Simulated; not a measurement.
Values are calculated unless marked as measured or tabulated.
Yb3+, 67 electrons, occupied as [Xe] 4f13 (the NIST ground configuration). Code: a radial shooting solver on a logarithmic mesh with Libxc functionals. Model: scalar-relativistic Kohn-Sham, LDA (Slater exchange, Perdew-Wang correlation), spin-polarised, spherical densities, finite nucleus; open shells are filled with parallel spins first (spin-orbit coupling, left out, can overturn this in heavy ions); Fermi nuclear charge, rms radius 5.3108 fm.

Unscreened Slater integrals over Kohn-Sham orbitals (cm^-1). They are taken over the spin-up orbitals. Empty in this configuration: 5d.

integral    value
F0(4f,4f)  281150
F2(4f,4f)  131890
F4(4f,4f)   82404
F6(4f,4f)   59188
F0(4f,5p)  171870
F2(4f,5p)   57330
G2(4f,5p)   29254
G4(4f,5p)   22600
F0(4f,5s)  194610
G3(4f,5s)   35050
F0(4f,5d)  124900
F2(4f,5d)   29942
F4(4f,5d)   14458
G1(4f,5d)   14233
G3(4f,5d)   11351
G5(4f,5d)  8590.6
F0(5p,5p)  142380
F2(5p,5p)   76676
F0(5p,5s)  152810
G1(5p,5s)  101670
F0(5p,5d)  113290
F2(5p,5d)   54374
G1(5p,5d)   63514
G3(5p,5d)   39088
F0(5s,5s)  166660
F0(5s,5d)  117740
G2(5s,5d)   39222
F0(5d,5d)   97764
F2(5d,5d)   51241
F4(5d,5d)   33824

Derived for the open shells (J is the average intra-shell exchange parameter used in DFT+U). 4f: F4/F2 = 0.625, F6/F2 = 0.449, J = (286 F2 + 195 F4 + 250 F6)/6435 = 10660 cm^-1.

Timing: the run behind this took 0.29 s (wall time) on one thread (processor not recorded).
